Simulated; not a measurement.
`[CH3][Ga]([Cl])[SeH]` + H–F → `[CH3][Ga]([F])[SeH]` + HCl at 400 K and 1 bar (ligand exchange at a Ga–Cl bond).

Computed with an electronic-structure code on PBE0-D4/def2-TZVP structures; ΔE is electronic, products minus reactants. CBS: MP2 limit from def2 TZ/QZ plus the TZ coupled-cluster correction, frozen cores. This one scheme is used for every species. For Ga, Se outer-core shells are correlated without core-valence functions, which leaves a few kJ/mol of doubt a bond. Scalar relativity is left out up to krypton. Each species was taken in one conformer, which may not be the lowest.

```csv
species,CCSD(T)/CBS energy (Eh),H − E (kJ/mol),S (J/(mol·K))
`[CH3][Ga]([Cl])[SeH]`,-4824.99198,152.9,409.8
H–F,-100.39570,36.5,182.2
`[CH3][Ga]([F])[SeH]`,-4464.99266,153.8,402.7
HCl,-460.38127,29.6,195.4
```

H − E and S are ideal-gas, rigid-rotor, harmonic terms from PBE0-D4/def2-TZVP, for one conformer and one mirror image of each species. 1 Eh = 2625.50 kJ/mol, R = 8.31446 J/(mol·K).

**Question.** By hand: ΔE, ΔH, ΔS and ΔG.

**Answer.** ΔE = (-4464.99266) + (-460.38127) − (-4824.99198) − (-100.39570) = 0.01375 Eh = 36.1 kJ/mol. Δ(H − E) = 153.8 + 29.6 − 152.9 − 36.5 = -6.0, so ΔH = 30.1 kJ/mol. ΔS = 402.7 + 195.4 − 409.8 − 182.2 = 6.1 J/(mol·K). ΔG = 30.1 − 400 × (6.1)/1000 = 27.7 kJ/mol.

**Question.** By hand: the equilibrium constant, and the temperature at which ΔG would vanish if ΔH and ΔS stayed fixed.

**Answer.** log₁₀ K = −ΔG/(RT ln 10) = -3.6. ΔG = 0 at ΔH/ΔS = 4934 K, far beyond where these terms or the molecules hold.

The number of gas molecules stays the same, so ΔS is small and ΔH decides. A doubt of 5 kJ/mol in ΔE shifts log₁₀ K by 0.7 here. Other conformers and mirror images would add mixing entropy, several J/(mol·K) or more a flexible species. Modes under 60 cm⁻¹, often nearly free rotors, make the harmonic entropy too high. These are equilibria of isolated gas molecules and say nothing of rates. Largest T1 diagnostic: 0.012 (customary marks: 0.02 for closed shells, 0.045 for open ones).

Wall-clock times of runs on species here (2 to 8 atoms): PBE0-D4/def2-TZVP relaxation (4 runs), 0.65 to 58 s each on 2 to 4 threads, plus one NVIDIA H100 GPU for one of the runs; PBE0-D4/def2-TZVP vibrational analysis (4 runs), 1.2 s to 1.7 min each on 2 to 4 threads, plus one NVIDIA H100 GPU for one of the runs. They ran on AMD EPYC 7R13 or Intel Xeon Platinum 8488C (where recorded). Some hosts and some GPUs were shared with other jobs. The program was a development build.
